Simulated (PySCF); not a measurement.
PySCF input (TPSS/def2-TZVPD):

```python
from pyscf import gto, scf, dft

mol = gto.M(
    atom='''
    Te   -0.00000000   -0.00000000   -0.03140517
    H     0.00000000    0.00000000    1.63306904
    ''',
    basis='def2-tzvpd',
    ecp='def2-tzvp',
    charge=0,
    spin=1,
    symmetry='C2v',
    verbose=4,
)

mf = dft.UKS(mol, xc='tpss').density_fit(auxbasis='def2-universal-jkfit')
mf.grids.level = 3
mf.conv_tol = 1e-9
mf.max_cycle = 100
mf.max_memory = 1500
mf.kernel()
if not mf.converged:
    mf = mf.newton()
    mf.kernel(mf.make_rdm1())
mf.analyze()
```

Output:

```
ECP def2-tzvp not found for  H
PySCF version 2.14.0

[INPUT] verbose = 4
[INPUT] num. atoms = 2
[INPUT] num. electrons = 25
[INPUT] charge = 0
[INPUT] spin (= nelec alpha-beta = 2S) = 1
[INPUT] symmetry C2v subgroup None
[INPUT] Mole.unit = angstrom
[INPUT] Symbol           X                Y                Z      unit          X                Y                Z       unit  Magmom
[INPUT]  1 Te     0.000000000000   0.000000000000  -0.031405170000 AA    0.000000000000   0.000000000000  -0.059347170195 Bohr   0.0
[INPUT]  2 H      0.000000000000   0.000000000000   1.633069040000 AA    0.000000000000   0.000000000000   3.086053228106 Bohr   0.0

nuclear repulsion = 7.63018915269345
point group symmetry = Coov, use subgroup C2v
symmetry origin: [0.00000000e+00 0.00000000e+00 7.13104197e-09]
symmetry axis x: [1. 0. 0.]
symmetry axis y: [0. 1. 0.]
symmetry axis z: [0. 0. 1.]
num. orbitals of irrep A1 = 30
num. orbitals of irrep A2 = 6
num. orbitals of irrep B1 = 16
num. orbitals of irrep B2 = 16
number of shells = 24
number of NR pGTOs = 112
number of NR cGTOs = 68
basis = def2-tzvpd
ecp = def2-tzvp

******** <class 'pyscf.df.df_jk.DFSymAdaptedUKS'> ********
method = DFSymAdaptedUKS
initial guess = minao
damping factor = 0
level_shift factor = 0
DIIS = <class 'pyscf.scf.diis.CDIIS'>
diis_start_cycle = 1
diis_space = 8
diis_damp = 0
SCF conv_tol = 1e-09
SCF conv_tol_grad = None
SCF max_cycles = 100
direct_scf = False
number electrons alpha = 13  beta = 12
XC library pyscf.dft.libxc version 7.1.2
    S. Lehtola, C. Steigemann, M. J. T. Oliveira, and M. A. L. Marques,  SoftwareX 7, 1–5 (2018)
XC functionals = tpss
    J. Tao, J. P. Perdew, V. N. Staroverov, and G. E. Scuseria,  Phys. Rev. Lett. 91, 146401 (2003)
    J. P. Perdew, J. Tao, V. N. Staroverov, and G. E. Scuseria,  J. Chem. Phys. 120, 6898 (2004)
    J. Tao, J. P. Perdew, V. N. Staroverov, and G. E. Scuseria,  Phys. Rev. Lett. 91, 146401 (2003)
    J. P. Perdew, J. Tao, V. N. Staroverov, and G. E. Scuseria,  J. Chem. Phys. 120, 6898 (2004)
radial grids:
    Treutler-Ahlrichs [JCP 102, 346 (1995); DOI:10.1063/1.469408] (M4) radial grids

becke partition: Becke, JCP 88, 2547 (1988); DOI:10.1063/1.454033
pruning grids: <function nwchem_prune>
grids dens level: 3
symmetrized grids: C2v
atomic radii adjust function: <function treutler_atomic_radii_adjust>
small_rho_cutoff = 0
[...]
beta  HOMO (B1) = -0.201583908425842  LUMO (B2) = -0.189542501800802
  HOMO = -0.201583908426  LUMO = -0.189542501801  gap/eV = 0.32766
Extra cycle  E= -268.49280443647  delta_E= -1.42e-12  |g|= 6.67e-07  |ddm|= 2.68e-06
converged SCF energy = -268.49280443647  <S^2> = 0.75326097  2S+1 = 2.0032583
**** SCF Summaries ****
Total Energy =                        -268.492804436470294
Nuclear Repulsion Energy =               7.630189152693451
One-electron Energy =                 -482.659556030542831
Two-electron Energy =                  206.536562441379090
Two-electron Coulomb Energy =          227.525787643243291
DFT Exchange-Correlation Energy =      -20.989225201864194
HOMO-LUMO gap [eV] =                     0.327663363897756
Wave-function symmetry = B2
alpha occupancy for each irrep:     A1   A2   B1   B2
                                     6    1    3    3
beta  occupancy for each irrep:     A1   A2   B1   B2
                                     6    1    3    2
**** MO energy ****
alpha MO #1 (A1 #1), energy= -6.09177922160651 occ= 1
alpha MO #2 (B2 #1), energy= -4.26148842860603 occ= 1
alpha MO #3 (A1 #2), energy= -4.25580157506635 occ= 1
alpha MO #4 (B1 #1), energy= -4.24435291403717 occ= 1
alpha MO #5 (A1 #3), energy= -1.52417482021123 occ= 1
alpha MO #6 (B2 #2), energy= -1.52334693784059 occ= 1
alpha MO #7 (A2 #1), energy= -1.5133817785343 occ= 1
alpha MO #8 (B1 #2), energy= -1.50840214059302 occ= 1
alpha MO #9 (A1 #4), energy= -1.50676631733851 occ= 1
alpha MO #10 (A1 #5), energy= -0.593596715682033 occ= 1
alpha MO #11 (A1 #6), energy= -0.337407776542741 occ= 1
alpha MO #12 (B2 #3), energy= -0.248682084454602 occ= 1
alpha MO #13 (B1 #3), energy= -0.212545543361729 occ= 1
alpha MO #14 (A1 #7), energy= -0.0455825861517773 occ= 0
alpha MO #15 (A1 #8), energy= 0.00673739043320332 occ= 0
alpha MO #16 (A1 #9), energy= 0.0180431328077697 occ= 0
alpha MO #17 (B2 #4), energy= 0.0190187747206751 occ= 0
alpha MO #18 (B1 #4), energy= 0.023603904541031 occ= 0
alpha MO #19 (B2 #5), energy= 0.0537907950073819 occ= 0
alpha MO #20 (B1 #5), energy= 0.0634853053342912 occ= 0
alpha MO #21 (A2 #2), energy= 0.065401124196498 occ= 0
alpha MO #22 (A1 #10), energy= 0.0665565894544446 occ= 0
alpha MO #23 (A1 #11), energy= 0.131139747229302 occ= 0
alpha MO #24 (A1 #12), energy= 0.159994575428184 occ= 0
alpha MO #25 (B2 #6), energy= 0.196934204818568 occ= 0
alpha MO #26 (B1 #6), energy= 0.21006913090195 occ= 0
alpha MO #27 (B2 #7), energy= 0.210627110195065 occ= 0
alpha MO #28 (B1 #7), energy= 0.218933153520607 occ= 0
alpha MO #29 (A1 #13), energy= 0.261964479008136 occ= 0
alpha MO #30 (A1 #14), energy= 0.296389084323013 occ= 0
alpha MO #31 (A2 #3), energy= 0.297510613522223 occ= 0
alpha MO #32 (B2 #8), energy= 0.302664879435487 occ= 0
alpha MO #33 (B1 #8), energy= 0.319661955479517 occ= 0
alpha MO #34 (A1 #15), energy= 0.332242405258183 occ= 0
alpha MO #35 (A1 #16), energy= 0.476072319776216 occ= 0
alpha MO #36 (A1 #17), energy= 0.594471528623878 occ= 0
alpha MO #37 (B2 #9), energy= 0.752974580653142 occ= 0
alpha MO #38 (A1 #18), energy= 0.754956795702991 occ= 0
alpha MO #39 (A2 #4), energy= 0.755103890363996 occ= 0
alpha MO #40 (B1 #9), energy= 0.756019720998823 occ= 0
alpha MO #41 (B2 #10), energy= 0.771483354550488 occ= 0
alpha MO #42 (B1 #10), energy= 0.793872426653783 occ= 0
alpha MO #43 (A1 #19), energy= 0.909886204512442 occ= 0
alpha MO #44 (B2 #11), energy= 0.982728219480385 occ= 0
alpha MO #45 (B1 #11), energy= 1.00930232821778 occ= 0
alpha MO #46 (A1 #20), energy= 1.11982269275385 occ= 0
alpha MO #47 (A1 #21), energy= 1.37366407124354 occ= 0
alpha MO #48 (B2 #12), energy= 1.37512157987082 occ= 0
alpha MO #49 (A2 #5), energy= 1.38365116545704 occ= 0
alpha MO #50 (A1 #22), energy= 1.39564468222122 occ= 0
alpha MO #51 (B1 #12), energy= 1.39764523149854 occ= 0
alpha MO #52 (B2 #13), energy= 1.69134332211087 occ= 0
alpha MO #53 (B1 #13), energy= 1.69954898932782 occ= 0
alpha MO #54 (A1 #23), energy= 2.20811603808332 occ= 0
alpha MO #55 (A1 #24), energy= 2.76785371490143 occ= 0
alpha MO #56 (A2 #6), energy= 2.77180301168907 occ= 0
alpha MO #57 (A1 #25), energy= 2.77232710887154 occ= 0
alpha MO #58 (B2 #14), energy= 2.77461307862826 occ= 0
alpha MO #59 (B1 #14), energy= 2.77469432510371 occ= 0
alpha MO #60 (B2 #15), energy= 2.83206574133983 occ= 0
alpha MO #61 (B1 #15), energy= 2.84887769210346 occ= 0
alpha MO #62 (A1 #26), energy= 3.00122405284331 occ= 0
alpha MO #63 (A1 #27), energy= 3.92212087283681 occ= 0
alpha MO #64 (B2 #16), energy= 38.6321413607744 occ= 0
alpha MO #65 (B1 #16), energy= 38.6401328268551 occ= 0
alpha MO #66 (A1 #28), energy= 38.7302254798212 occ= 0
alpha MO #67 (A1 #29), energy= 40.7421347008118 occ= 0
alpha MO #68 (A1 #30), energy= 104.547615777971 occ= 0
beta  MO #1 (A1 #1), energy= -6.0894245475062 occ= 1
beta  MO #2 (B2 #1), energy= -4.25629178326243 occ= 1
beta  MO #3 (A1 #2), energy= -4.25492248948863 occ= 1
beta  MO #4 (B1 #1), energy= -4.24351721465372 occ= 1
beta  MO #5 (A1 #3), energy= -1.51798816216074 occ= 1
beta  MO #6 (B2 #2), energy= -1.51747560257685 occ= 1
beta  MO #7 (A2 #1), energy= -1.50784817319397 occ= 1
beta  MO #8 (B1 #2), energy= -1.50752811992554 occ= 1
beta  MO #9 (A1 #4), energy= -1.50455402216399 occ= 1
beta  MO #10 (A1 #5), energy= -0.568793073810429 occ= 1
beta  MO #11 (A1 #6), energy= -0.32982449311654 occ= 1
beta  MO #12 (B1 #3), energy= -0.201583908425842 occ= 1
beta  MO #13 (B2 #3), energy= -0.189542501800802 occ= 0
beta  MO #14 (A1 #7), energy= -0.0375782894333208 occ= 0
beta  MO #15 (A1 #8), energy= 0.0154942502222961 occ= 0
beta  MO #16 (A1 #9), energy= 0.0213463859624898 occ= 0
beta  MO #17 (B1 #4), energy= 0.0251046658427816 occ= 0
beta  MO #18 (B2 #4), energy= 0.0291688500739662 occ= 0
beta  MO #19 (B1 #5), energy= 0.0655072812365791 occ= 0
beta  MO #20 (B2 #5), energy= 0.0682124827048005 occ= 0
beta  MO #21 (A2 #2), energy= 0.0782739599272499 occ= 0
beta  MO #22 (A1 #10), energy= 0.0804826182795475 occ= 0
beta  MO #23 (A1 #11), energy= 0.136532628646886 occ= 0
beta  MO #24 (A1 #12), energy= 0.162306599035571 occ= 0
beta  MO #25 (B2 #6), energy= 0.212617826536372 occ= 0
beta  MO #26 (B1 #6), energy= 0.212691476752287 occ= 0
beta  MO #27 (B1 #7), energy= 0.220663069532227 occ= 0
beta  MO #28 (B2 #7), energy= 0.221942044330271 occ= 0
beta  MO #29 (A1 #13), energy= 0.267351671774374 occ= 0
beta  MO #30 (A2 #3), energy= 0.322919274987656 occ= 0
beta  MO #31 (B1 #8), energy= 0.32301764928227 occ= 0
beta  MO #32 (A1 #14), energy= 0.325881519289464 occ= 0
beta  MO #33 (B2 #8), energy= 0.328253425654163 occ= 0
beta  MO #34 (A1 #15), energy= 0.342463279779094 occ= 0
```
